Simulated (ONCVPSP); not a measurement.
# protactinium (Pa), ONCV: configuration errors across variants

- Element: Pa (Z = 91)
- Generator: ONCVPSP 4.0.1
- Type: optimised norm-conserving Vanderbilt (ONCV)
- Functional: revPBE
- Relativity: scalar-relativistic
- Frozen core: [Xe] 4f14 5d10
- Valence charge: 13
- Reference configuration: 5f2 6s2 6p6 6d1 (charge +2)
- Partial waves: 6s: rc 2.20 bohr, ncon 4, nbas 8, qcut 5.2 1/bohr, 2 projectors, debl 2.9 Ha; 6p: rc 2.20 bohr, ncon 4, nbas 9, qcut 3.6 1/bohr, 1 projector; 6d: rc 2.45 bohr, ncon 3, nbas 6, qcut 3.5 1/bohr, 1 projector; 5f: rc 1.70 bohr, ncon 4, nbas 9, qcut 11.1 1/bohr, 2 projectors, debl 0.9 Ha
- Local potential: polynomial inside 1.45 bohr (lpopt 5, dvloc0 6 Ha)
- Core correction: none

In the s channel the program set the typed energies aside and used -2.149, 0.050 Ha.

All-electron excitation energies from the reference (eV): (1) 5f2 6s2 6p6 6d1 7s2 -18.207; (2) 5f2 6s2 6p6 6d1 7s1 -11.693; (3) 5f2 6s2 6p6 6d0 17.804; (4) 5f2 6s2 6p6 6d1.5 7s1.5 -17.298.

2 further variants failed, have other tests or another functional or relativity, and are left out.

Errors AE − PS in meV (a dash: test not solved or not reliable):

| change | (1) | (2) | (3) | (4) | bound ghosts | GHOST(+) flags above zero |
| --- | --- | --- | --- | --- | --- | --- |
| base | +11 | +6.4 | -11 | +11 | none | s |
| p: qcut 4.7 | +10 | +6.3 | -9.6 | +11 | none | s |
| s: qcut 3.9; p: qcut 2.7; d: qcut 2.6; f: qcut 8.3 | +13 | +7.8 | -11 | +14 | none | s |
| s: ncon 5, nbas 9 | +11 | +6.3 | -10 | +11 | none | s |

**Question.** Give the same row for: s: qcut 3.2.

**Answer.** +14, +8.4, -11, +15; bound ghosts: none; GHOST(+) flags above zero: s.

Timing: 5 timed runs behind this needed 5.8 to 6.1 s of wall time each (median 5.9 s), on one thread (processor not recorded).
